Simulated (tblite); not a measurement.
C3H13GeNSi.
Z-matrix (Å and degrees, GFN2-xTB geometry), rows numbered from 1:
```
C 
C   1  1.5219
C   2  1.5274  1  111.99
N   3  1.4496  2  113.29  1   178.68
Si  4  1.7315  3  118.53  2    79.48
Ge  4  1.8282  3  116.51  2   -76.16
H   1  1.0876  2  110.67  3  -179.60
H   1  1.0880  2  110.42  3    60.31
H   1  1.0880  2  110.47  3   -59.52
H   2  1.0958  1  109.89  3   120.40
H   2  1.0922  1  110.09  3  -120.99
H   3  1.0978  2  108.74  1    58.02
H   3  1.0945  2  109.38  1   -59.60
H   5  1.4619  4  105.82  3   162.13
H   5  1.4729  4  113.92  3   -77.75
H   5  1.4638  4  105.43  3    42.27
H   6  1.4929  4  107.49  3  -156.56
H   6  1.5077  4  113.89  3    83.15
H   6  1.5003  4  106.11  3   -36.45
```

All values are computed: GFN2-xTB (tblite) harmonic vibrations without scaling, gas phase. This tight-binding method is rough: wavenumbers can miss measured ones by several per cent, in bad cases by 10 to 20. Modes of hydrogen on germanium and silicon can be 10 to 20 % off. One conformer, not necessarily the lowest.

Harmonic wavenumbers (cm⁻¹): 63.1, 75.2, 98.4, 123.1, 132.0, 184.6, 222.8, 283.8, 303.9, 402.1, 514.8, 527.4, 554.7, 588.6, 639.4, 745.4, 760.2, 786.7, 800.7, 808.1, 817.1, 850.9, 863.1, 923.9, 935.1, 1090.7, 1113.6, 1136.7, 1172.6, 1244.5, 1285.3, 1299.7, 1359.4, 1413.1, 1485.3, 1487.7, 1502.2, 1504.3, 1912.5, 1993.0, 2065.8, 2155.5, 2241.3, 2256.7, 2885.5, 2923.9, 2934.7, 2975.9, 3030.2, 3031.7, 3037.4.

A = 2066, B = 1161, C = 805.1 MHz; mass 165.003 u (most abundant isotopes); point group C1, symmetry number 1.

Task: Zero-point energy?

Result: Half the sum of the wavenumbers: 31772 cm⁻¹ = 380.08 kJ/mol.

Task: What is S at 200 K and 1 bar for an ideal gas of classical rigid rotors and harmonic oscillators?

Result: Translation 164.24, rotation 118.45, vibration 84.63: S = 367.3 J/(mol K).

Task: And Cp and H(200 K) − H(0)?

Result: Cp = 124.20 J/(mol K), of which vibrations give 90.94 (their classical limit is 51 R = 424.0); H(200 K) − H(0) = 16.01 kJ/mol without the zero-point energy, 9.36 from vibrations.

Task: How do the functions run with temperature in this model?

Result: 
```json
{"T (K)": "100", "S (J/(mol K))": "297.2", "Cp (J/(mol K))": "83.1", "H − H(0) (kJ/mol)": "5.67", "G − H(0) (kJ/mol)": "-24.06", "ln q(vib)": "1.71"}
{"T (K)": "300", "S (J/(mol K))": "425.9", "Cp (J/(mol K))": "167.8", "H − H(0) (kJ/mol)": "30.61", "G − H(0) (kJ/mol)": "-97.16", "ln q(vib)": "7.33"}
{"T (K)": "500", "S (J/(mol K))": "530.1", "Cp (J/(mol K))": "242.8", "H − H(0) (kJ/mol)": "72.06", "G − H(0) (kJ/mol)": "-193.01", "ln q(vib)": "12.76"}
{"T (K)": "800", "S (J/(mol K))": "661.8", "Cp (J/(mol K))": "317.1", "H − H(0) (kJ/mol)": "156.99", "G − H(0) (kJ/mol)": "-372.48", "ln q(vib)": "20.45"}
{"T (K)": "1000", "S (J/(mol K))": "736.3", "Cp (J/(mol K))": "349.5", "H − H(0) (kJ/mol)": "223.82", "G − H(0) (kJ/mol)": "-512.44", "ln q(vib)": "25.20"}
```

q(vib) and H(0) count from the zero-point level.

Task: What must be added to the electronic energy to get the Gibbs energy at 200 K and 1 bar?

Result: ZPE + [H(200 K) − H(0)] − T·S = 380.08 + 16.01 − 73.46 = 322.63 kJ/mol.

Task: Which modes carry the vibrational entropy at 200 K?

Result: 63.1 cm⁻¹: 14.95; 75.2 cm⁻¹: 13.52; 98.4 cm⁻¹: 11.36; 123.1 cm⁻¹: 9.59; 132.0 cm⁻¹: 9.05; 184.6 cm⁻¹: 6.54 J/(mol K); the other 45 give 19.61 together.

Hindered rotation and anharmonicity are outside this model. Other conformers, if any are populated, would add a mixing term that is left out. The structure is chiral; the term R ln 2 for an equal mix with its mirror image is left out.

The run took 0.72 s on an Arm Neoverse V1 with one thread, shared host with 32 logical CPUs at a one-minute load of 8.7. This covers the Hessian and the dipole derivatives.
